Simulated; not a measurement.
Q: The meitnerium ion Mt4+, [Rn] 5f14 6d5. Method: non-relativistic Kohn-Sham, LDA (Slater exchange, Perdew-Wang correlation), spin-polarised, spherical densities, point nucleus; computed with a radial shooting solver on a logarithmic mesh with Libxc functionals. Every spin shell is full or empty, so the densities are truly spherical. Functionals are evaluated on that one density, not self-consistently. Rank these exchange functionals by their error against the exact value of the orbitals, and give that value: LDA, revPBE, RPBE, PW91, PW86, OPTX, SOGGA, B86b, EV93, APBE, revTPSS, Tao-Mo, MVS.

A: Exact: -568.613 hartree. From best to worst, with 100 (|E| - |E exact|)/|E exact| (equal figures are ties): PW91 +0.01, MVS +0.01, B86b -0.05, APBE +0.16, RPBE -0.26, revPBE -0.28, PW86 -0.51, EV93 -0.60, Tao-Mo -0.84, revTPSS -0.90, SOGGA -1.61, OPTX +2.23, LDA -3.32.

The run behind this took 0.5 s of wall time on one thread (processor not recorded).
